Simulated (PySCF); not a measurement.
The multiplicity was assumed; other spin states weren't computed.

Delta-SCF ions had no search for a lower state. Excitations are Tamm–Dancoff values on a coarser integration grid. The basis has no diffuse functions, so Rydberg states are missing or too high.

# Mg2O2 cluster started as a rhombus (charge 0, multiplicity 1)

Level of theory: PBE0-D3(BJ)/def2-SVP // B3LYP-D3(BJ)/def2-SVP run with PySCF.

```
Item                                                                    Result
--------------------------------------  --------------------------------------
HOMO                                                                  -5.68 eV
dipole moment                                                           0.00 D
LUMO                                                                  -2.55 eV
HOMO–LUMO gap                                                          3.13 eV
S1 excitation (TDA)                                                    1.86 eV
S1 oscillator strength                                                   0.000
T1 excitation (TDA)                                                    1.72 eV
S1–T1 gap (TDA)                                                        0.14 eV
vertical ionisation energy (Delta-SCF)                                 7.59 eV
total energy                                                      -550.0043 Ha
cost                                    about 40 core-seconds (a rough figure)
```

```xyz
4

Mg     1.2203     0.0037     0.0058
O     -0.0044     1.4304     0.0009
Mg    -1.2204    -0.0037    -0.0059
O      0.0044    -1.4304    -0.0008
```
Charge 0, spin multiplicity 1.
